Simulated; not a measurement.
Intended: beryllium atom (Be), singlet, SVWN5/def2-SVP run with an electronic-structure code.

Input for the program:
Input:
```yaml
crystal:
  periodic: [false, false, false]
  atoms:
    - {symbol: Be, position: [0.00000000, 0.00000000, 0.00000000]}
basis:
  gaussian:
    orbitals: def2-SVP
hamiltonian:
  xc: {name: SVWN5}
```

Output, abridged:

```
Error: invalid value for `crystal.atoms`: an atom of a molecule in open space has symbol and position_ang alone
```

Task: Why isn't this the intended calculation, and what should change?

Result: position was typed without its unit. The program stops before any SCF cycle: `Error: invalid value for 'crystal.atoms': an atom of a molecule in open space has symbol and position_ang alone`. Mend: position_ang.
Input:
```diff
   atoms:
-    - {symbol: Be, position: [0.00000000, 0.00000000, 0.00000000]}
+    - {symbol: Be, position_ang: [0.00000000, 0.00000000, 0.00000000]}
 basis:
```
The mended run converges to -14.42836 Eh.
